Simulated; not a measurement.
Results at the PBE0-D4/def2-TZVP geometry: HOMO energy (B3LYP/def2-TZVPP) -8.77 eV; HOMO energy (PBE/def2-TZVPP) -7.41 eV; HOMO energy (ωB97M-V/def2-TZVPP) -11.41 eV.

Each molecule was computed in one conformer, which needn't be the lowest.

Q: Which molecule gave them?
A. `C#CBP`
B. `OC(O)(F)Cl`
C. `C[NH][Al]([F])[Br]`
D. `O=C[C]1=[N][AlH]1`

A: B. The others give `C[NH][Al]([F])[Br]`: -7.05, -5.93, -9.61; `O=C[C]1=[N][AlH]1`: -5.92, -4.93, -8.26; `C#CBP`: -7.14, -6.31, -9.44.

B3LYP here is the variant with VWN-RPA as its local correlation; programs differ in this.

Wall-clock times of runs on species here: PBE0-D4/def2-TZVP vibrational analysis (4 runs), 94 s to 3 min each. They ran on 2 to 4 threads of various AMD EPYC and Arm Neoverse processors. Shared hosts; development build.
